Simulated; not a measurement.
Results of a calculation; reference values are marked as such.
Valence configurations of neutral copernicium (all share [Rn]). Level of theory: Dirac Kohn-Sham, LDA (Slater exchange, Perdew-Wang correlation), spin-unpolarised, spherical densities, point nucleus; open shells are shared between the two j in proportion to 2j + 1 (a radial shooting solver on a logarithmic mesh with Libxc functionals). Energies are relative to 5f14 6d10 7s2; eigenvalues in eV.

valence               E (eV)  e(5f5/2)  e(5f7/2)  e(6d3/2)  e(6d5/2)  e(7p1/2)
5f14 6d10 7s2          0.000   -75.052   -68.731   -10.340    -7.145         -
5f13 6d10 7s2 7p1     74.666   -86.001   -79.523   -15.007   -11.359    -4.864
5f13 6d9 7s2 7p2      85.663   -90.257   -83.773   -18.326   -14.486    -6.453
5f14 6d10 7p2         17.968   -79.718   -73.396   -14.666   -11.323    -5.699
5f12 6d10 7s2 7p2     158.97   -97.036   -90.398   -19.608   -15.514    -6.556
5f14 6d10 7s1 7p1      8.650   -77.564   -71.243   -12.695    -9.424    -4.493
5f12.5 6d9.5 7s2 7p2  121.62   -93.642   -87.081   -18.968   -15.000    -6.506
5f14 6d9 7s2 7p1       7.948   -79.376   -73.052   -13.834   -10.443    -4.797
5f13.5 6d9.5 7s2 7p1  40.617   -82.684   -76.282   -14.421   -10.902    -4.831
5f11.5 6d9.5 7s2 7p3  212.48   -104.77   -98.046   -23.558   -19.148    -8.107

A standard periodic table (an extrapolation for this element) lists [Rn] 5f14 6d10 7s2 as the ground configuration; this level of theory agrees among the configurations tried. The energies are those of spherical spin-averaged densities, not of single terms.

Time and hardware: 10 timed runs behind this took 0.27 to 0.36 s of wall time each (median 0.29 s), on one thread (processor not recorded).
